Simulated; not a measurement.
A geometry optimisation was started from the structure below. SnHF, start shape: linear.

```xyz
3

Sn     0.0000     0.0000     0.0900
H      0.0000     0.0000     1.8559
F      0.0000     0.0000    -1.9460
```
Charge 0, spin multiplicity 1.

### Question
Does this structure survive relaxation with frozen-core CCSD(T)/def2-TZVP with def2 ECPs, restricted, and what comes out?

### Answer
After 6 energy evaluations the energy has fallen by 16.30 kJ/mol and the intended bonds are there, in a shape that is linear. The end point (C∞v): saddle of order 2, 1036i, 1036i cm⁻¹. The lowest imaginary mode moves mainly H2. The symmetry of the start probably held the run here.
Displaced along the imaginary mode, the structure relaxes by a further 248.7 kJ/mol and now the bonds are those of the previous point, in a shape that is bent, 93° (now against before: H–Sn 1.77 against 1.97 Å; F–Sn 1.94 against 2.06 Å; sorted bond angles differing by up to 87°). The end point (Cs): minimum.

Final geometry:
Bond lengths (Å): Sn1–H2 1.771, Sn1–F3 1.940; angles (°): H2–Sn1–F3 93.4.

Frozen orbitals beyond the core potentials: 5. At the first point: The log notes that the restricted HF determinant, a minimum among restricted ones, is lowered by spin polarisation, as is common in HF with low-lying triplets, stretched bonds or diradicals. Bonds are judged by distance (1.2 times the sum of covalent radii, 1.32 for bridging hydrogen, 1.5 where pieces are held stiffly; atoms across a flat four-ring of two O, N, S or halogen bridges, and doubly bridged s-block atoms, are not joined).
